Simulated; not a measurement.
Reactions of C2H9BGe (`C[B](C)[GeH3]`).

Computed with an electronic-structure code on PBE0-D4/def2-TZVP structures; ΔE is electronic, products minus reactants. CCSD(T)/CBS adds triple-zeta CCSD(T) − MP2 to the extrapolated MP2 energy (def2 sets, frozen cores). This one scheme is used for every species. DFT in def2-TZVPP. B3LYP here is the variant with VWN-RPA as its local correlation; programs differ in this. def2 core potentials past Kr. For Ga, Ge, In, Sn outer-core shells are correlated without core-valence functions, which leaves a few kJ/mol of doubt a bond. Scalar relativity is left out up to krypton. Each species was taken in one conformer, which may not be the lowest.

```
                                                                     reaction  CCSD(T)/CBS(def2) (kJ/mol)
                        `C[B](C)[GeH3]` + `BCN=C` → `C=[N][GeH3]` + `BCB(C)C`                           ?
                                    `C[B](C)[GeH3]` + `BN` → `CB(C)BN` + GeH₄                          25
                          `C[B](C)[GeH3]` + `[SnH4]` → `C[B](C)[SnH3]` + GeH₄                          -5
                     `C[B](C)[GeH3]` + `C[SiH2]C` → `C[SiH](C)[GeH3]` + `CBC`                           ?
                  `C[B](C)[GeH3]` + `[CH3][GaH2]` → `CB(C)C` + `[GaH2][GeH3]`                         -56
             `C[B](C)[GeH3]` + `C#CC(F)(F)F` → `CC#CC(F)(F)F` + `C[BH][GeH3]`                          23
        `C[B](C)[GeH3]` + `[AlH2][GeH3]` → `[CH3][AlH][GeH3]` + `C[BH][GeH3]`                           6
                        `C[B](C)[GeH3]` + `N=CCl` → `N=[C](Cl)[GeH3]` + `CBC`                           8
`C[B](C)[GeH3]` + `C#[C][In]([Cl])[Cl]` → `C#CB(C)C` + `[Cl][In]([Cl])[GeH3]`                           ?
                              `C[B](C)[GeH3]` + `CSS` → `CS[S][GeH3]` + `CBC`                         -52
```

(1) Fill in the missing values. (Estimate.)

Largest T1 diagnostic: 0.013, for `[SnH4]`.

Results:

(1) The calculation gave: `C[B](C)[GeH3]` + `BCN=C` → `C=[N][GeH3]` + `BCB(C)C`: -83.8 kJ/mol; `C[B](C)[GeH3]` + `C[SiH2]C` → `C[SiH](C)[GeH3]` + `CBC`: -20.7 kJ/mol; `C[B](C)[GeH3]` + `C#[C][In]([Cl])[Cl]` → `C#CB(C)C` + `[Cl][In]([Cl])[GeH3]`: -109.4 kJ/mol.

Wall-clock times of runs on species here (5 to 15 atoms): PBE0-D4/def2-TZVPP single point (27 runs), 0.6 to 4.4 s each on 2 to 4 threads, plus one NVIDIA H100 GPU for one of the runs; PBE0-D4/def2-TZVP relaxation (27 runs), 2.5 s to 1.7 min each on 2 to 4 threads, plus one NVIDIA H100 GPU for one of the runs; CCSD(T)/def2-TZVPP single point (27 runs), 2.1 s to 15 min each on 2 to 4 threads, plus one NVIDIA H100 GPU for one of the runs; PBE0-D4/def2-TZVP vibrational analysis (23 runs), 9 s to 3.7 min each on 2 to 4 threads. They ran on various AMD EPYC, Arm Neoverse and Intel Xeon processors (where recorded). Some hosts and some GPUs were shared, so the times are rough. The program was a development build.
